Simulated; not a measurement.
CH10BNSi2 (`C[SiH]([SiH3])BN`), relaxed with RKS PBE-D4/def2-SVP from a rough embedded geometry. The force threshold is 0.03 eV/Å; the program also tests the step.

Charge 0, multiplicity 1.

Start:

```xyz
15

C    -2.095    0.252   -0.123
Si   -0.310    0.263   -0.461
Si    0.359   -1.845   -0.533
B     0.722    1.218    0.918
N     2.163    1.333    0.876
H    -2.677   -0.226   -0.900
H    -2.306   -0.189    0.869
H    -2.448    1.370   -0.079
H    -0.026    0.912   -1.713
H    -0.323   -2.579   -1.570
H     0.128   -2.501    0.788
H     1.861   -1.880   -0.801
H     0.004    1.730    1.844
H     2.538    0.369    0.898
H     2.410    1.772   -0.014
```

Problem. How much energy does the relaxation release, and in how many steps? (Estimate.)

Solution. The calculation gave: 46.69 kcal/mol, in 24 steps, 2 of them rejected.

Problem. Which bonds change most? (Estimate.)

Solution. The program gave: Si2–Si3 from 2.213 to 2.361 Å; C1–Si2 from 1.817 to 1.906 Å; Si2–H9 from 1.438 to 1.517 Å; Si3–H10 from 1.442 to 1.510 Å.

Problem. Give the relaxed structure. (Estimate.)

Solution. The program gave:
```xyz
15

C    -2.131    0.407   -0.176
Si   -0.259    0.193   -0.460
Si    0.227   -2.112   -0.603
B     0.878    0.964    1.024
N     2.055    1.668    0.755
H    -2.719   -0.084   -0.976
H    -2.423   -0.041    0.795
H    -2.406    1.481   -0.154
H     0.114    0.778   -1.810
H    -0.592   -2.797   -1.670
H    -0.068   -2.802    0.707
H     1.683   -2.344   -0.922
H     0.576    0.792    2.195
H     2.669    2.034    1.486
H     2.394    1.865   -0.190
```
